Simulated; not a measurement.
Molecule: cyclopentaneselenol, C5H10Se (charge 0, singlet). 
Coordinates optimised at B3LYP-D3(BJ)/def2-TZVP:
```xyz
16

Se     1.4327     0.8415    -0.1560
C     -0.0033    -0.4865     0.1272
C     -0.9059    -0.7484    -1.0742
C     -2.1188    -1.4549    -0.4465
C     -2.2492    -0.8575     0.9814
C     -0.9755    -0.0079     1.2080
H      2.1346     0.0633    -1.1903
H      0.4825    -1.4100     0.4438
H     -1.2006     0.2064    -1.5160
H     -0.4188    -1.3364    -1.8526
H     -1.9339    -2.5291    -0.3887
H     -3.0236    -1.3195    -1.0390
H     -2.3254    -1.6510     1.7252
H     -3.1455    -0.2454     1.0809
H     -0.5663    -0.1093     2.2126
H     -1.1978     1.0509     1.0514
```
Charge 0, spin multiplicity 1.

Basis-set convergence of Hartree-Fock and CCSD(T) correlation energies (hartree) with the program. Cores are frozen in the correlated levels unless marked. Spin-orbit coupling is left out. Frozen are the shells of the preceding noble gas and the d and f shells that filled before the atom's block. Non-relativistic.

```csv
basis,functions,E(HF),"E(corr, CCSD(T))"
cc-pVDZ,147,-2594.98373,-0.92863
cc-pVTZ,333,-2595.11198,-1.12511
cc-pVQZ,643,-2595.12736,-1.18457
```

Extrapolating the two largest sets (X = 3 and 4) as X^-3: E(corr) = (64·(-1.18457) - 27·(-1.12511))/37 = -1.2280 Eh, an estimate of the basis-set limit. The largest set recovers 96.5 % of it, the smallest 75.6 %.
